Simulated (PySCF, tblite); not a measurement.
Isomers of C6H11F3. Computed values, GFN2-xTB/tblite, gas phase, harmonic and unscaled. Against measured fundamentals such values can be off by several per cent, at times by over 20. One conformer each.

Electronic energies: PBE0-D3(BJ)/def2-SVP at its own geometries (PySCF, gas phase).

| SMILES | electronic energy, lowest = 0 (kcal/mol) |
| --- | --- |
| C[C@@H](CF)[C@@H](C)C(F)F | 17.0 |
| C[C@H](F)CCCC(F)F | 14.1 |
| CCC[C@@H](C)C(F)(F)F | 0.0 |
| CC(C)(CF)CC(F)F | 16.5 |
| CC[C@@](C)(F)CC(F)F | 11.2 |
| CCCCCC(F)(F)F | 0.9 |

How do GFN2-xTB zero-point energies change the relative energies?

```json
{"SMILES": "CCC[C@@H](C)C(F)(F)F", "ZPE (kcal/mol)": "102.1", "of it from modes above 1550 cm⁻¹": "47.4", "electronic (kcal/mol)": "0.0", "with ZPE, lowest = 0 (kcal/mol)": "0.0", "lowest mode (cm⁻¹)": "51", "rings": "0"}
{"SMILES": "CCCCCC(F)(F)F", "ZPE (kcal/mol)": "102.2", "of it from modes above 1550 cm⁻¹": "47.2", "electronic (kcal/mol)": "0.9", "with ZPE, lowest = 0 (kcal/mol)": "1.0", "lowest mode (cm⁻¹)": "48", "rings": "0"}
{"SMILES": "CC[C@@](C)(F)CC(F)F", "ZPE (kcal/mol)": "101.8", "of it from modes above 1550 cm⁻¹": "47.5", "electronic (kcal/mol)": "11.2", "with ZPE, lowest = 0 (kcal/mol)": "10.9", "lowest mode (cm⁻¹)": "54", "rings": "0"}
{"SMILES": "C[C@H](F)CCCC(F)F", "ZPE (kcal/mol)": "102.0", "of it from modes above 1550 cm⁻¹": "47.0", "electronic (kcal/mol)": "14.1", "with ZPE, lowest = 0 (kcal/mol)": "14.0", "lowest mode (cm⁻¹)": "39", "rings": "0"}
{"SMILES": "CC(C)(CF)CC(F)F", "ZPE (kcal/mol)": "102.0", "of it from modes above 1550 cm⁻¹": "47.3", "electronic (kcal/mol)": "16.5", "with ZPE, lowest = 0 (kcal/mol)": "16.4", "lowest mode (cm⁻¹)": "45", "rings": "0"}
{"SMILES": "C[C@@H](CF)[C@@H](C)C(F)F", "ZPE (kcal/mol)": "102.3", "of it from modes above 1550 cm⁻¹": "47.2", "electronic (kcal/mol)": "17.0", "with ZPE, lowest = 0 (kcal/mol)": "17.2", "lowest mode (cm⁻¹)": "42", "rings": "0"}
```

The zero-point energies span 0.5 kcal/mol, from `CC[C@@](C)(F)CC(F)F` to `C[C@@H](CF)[C@@H](C)C(F)F`. The order is unchanged.

And how do the electronic energies of GFN2-xTB itself compare?

`CCC[C@@H](C)C(F)(F)F` 0.0; `CCCCCC(F)(F)F` 1.2; `CC[C@@](C)(F)CC(F)F` 4.3; `C[C@H](F)CCCC(F)F` 5.5; `CC(C)(CF)CC(F)F` 5.8; `C[C@@H](CF)[C@@H](C)C(F)F` 7.5 kcal/mol, lowest = 0. Against the energies above, taken from the same isomer `CCC[C@@H](C)C(F)(F)F`, the largest difference is 10.7 kcal/mol. The two levels were optimised apart and needn't hold the same conformer.

What do entropy and thermal enthalpy add at 298.15 K and 1 bar (rigid rotor, harmonic oscillator, one conformer each)?

| SMILES | point group | symmetry number | S (cal/(mol K)) | H − H(0) (kcal/mol) | ZPE + H − H(0) − TS (kcal/mol) |
| --- | --- | --- | --- | --- | --- |
| CCC[C@@H](C)C(F)(F)F | C1 | 1 | 101.1 | 7.21 | 79.2 |
| CCCCCC(F)(F)F | Cs | 1 | 102.5 | 7.18 | 78.9 |
| CC[C@@](C)(F)CC(F)F | C1 | 1 | 100.0 | 7.17 | 79.1 |
| C[C@H](F)CCCC(F)F | C1 | 1 | 103.5 | 7.21 | 78.4 |
| CC(C)(CF)CC(F)F | C1 | 1 | 99.7 | 7.12 | 79.4 |
| C[C@@H](CF)[C@@H](C)C(F)F | C1 | 1 | 99.7 | 7.07 | 79.7 |

Wall times with 20 atoms in the input: PBE0-D3(BJ)/def2-SVP geometry optimisation in PySCF (6 runs), 72 s to 6.2 min each. They ran on one thread of AMD EPYC 9R45 or Arm Neoverse N1. The times give a sense of scale. The hosts were shared, so the times are rough.
